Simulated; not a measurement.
Species: Lr1.25+. Configuration: [Ar] 3d10 4s2 4p5.75 4d10 4f14 5s2 5p6 5d10 5f14 6s2 6p6 7s2 (fractional occupations, a model configuration). Calculated with a radial shooting solver on a logarithmic mesh with Libxc functionals: Dirac Kohn-Sham, PBE, spin-unpolarised, spherical densities, point nucleus; open shells are shared between the two j in proportion to 2j + 1.

Normalised radial functions P(r) = r R(r) (large component), r in bohr:

r,6p3/2
0.001713,0.0049
0.002359,0.0085
0.003223,0.0145
0.004403,0.0243
0.006064,0.0402
0.008284,0.0633
0.01132,0.0952
0.01558,0.1342
0.02129,0.1682
0.02909,0.1758
0.04006,0.1232
0.05472,-0.0062
0.07476,-0.1711
0.103,-0.2381
0.1407,-0.0668
0.1922,0.2424
0.2646,0.2979
0.3615,-0.1047
0.4939,-0.4801
0.6801,-0.2020
0.9292,0.5020
1.269,0.9257
1.748,0.8043
2.388,0.4332
3.263,0.1465
4.493,0.0265
6.138,0.0024
8.386,0.0001

6p3/2: eigenvalue -36.868 eV, 4 radial nodes at r = 0.0541, 0.151, 0.339, 0.748 bohr, <r> = 1.57 bohr, 90 % of the charge inside 2.28 bohr.

Timing: the run behind this took 0.21 s of wall time on one thread of Arm Neoverse V2. The host was shared, so the time is rough.
